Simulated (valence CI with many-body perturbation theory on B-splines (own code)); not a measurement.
Questions on Lv66+

Calculated by relativistic CI+MBPT: four valence electrons over a frozen Dirac-Fock core [Kr] 4d10, radial functions for each j: 7 s, 7 p, 7 d, 7 f, 4 g, 2 h, with the one-electron correlation potential Σ1, the two-electron term Σ2, the three-electron term Σ3, Breit, model QED; selected CI, second order for the rest, scaled by the run's own slope (own B-spline code, finite nucleus).

The last digits are not significant, and no measured levels were compared; by estimate large intervals hold to a few tenths of a per cent, small ones and those within an open d or f shell to about a per cent. The list stops below the first excitations out of the core. The start configuration was taken from a lighter ion of the sequence.

Levels are named by their leading jj configuration (3d3/2^4 stands for four electrons in 3d with j = 3/2), which in mixed levels can hold well under half, so a name can repeat and another be missing.

Rates and lifetimes use the calculated energies. Strong lines usually hold to 10 to 20 %, long lifetimes can be off by a factor of two.

Task: What is the ground level?

Result: (4f5/2^4) J=4, composition 41 % 4f⁴ ³H + 31 % 4f⁴ ⁵I + 12 % 4f⁴ ¹G, g = 0.803.

Task: What is the ionisation energy?

Result: 4542.7 eV.

Task: How well does LS coupling describe the low levels?

Result: Among the lowest 20 levels the leading LS term, summed over configurations, holds 39 % on average. For single configurations the figures are 39 % in LS and 98 % in jj coupling. Terms mix most in the J = 5 level at 509740 cm⁻¹, where the leading one holds 25 %.

Task: Name the longest-lived excited levels whose lifetime is computed, and their main decay.

Result: (4f5/2^4) J=2 at 62140 cm⁻¹ lives 21.2 s, mostly by E2 to (4f5/2^4) J=4; (4f5/2^3 4f7/2) J=8 at 455020 cm⁻¹ lives 3.58 s, mostly by M1 to (4f5/2^3 4f7/2) J=7; (4f5/2^3 4f7/2) J=7 at 451490 cm⁻¹ lives 617 ms, mostly by M1 to (4f5/2^3 4f7/2) J=6.

Run time: the run behind this took 86 s (wall time) on one thread of Intel Xeon at 2.3 GHz. The host was shared with other jobs.
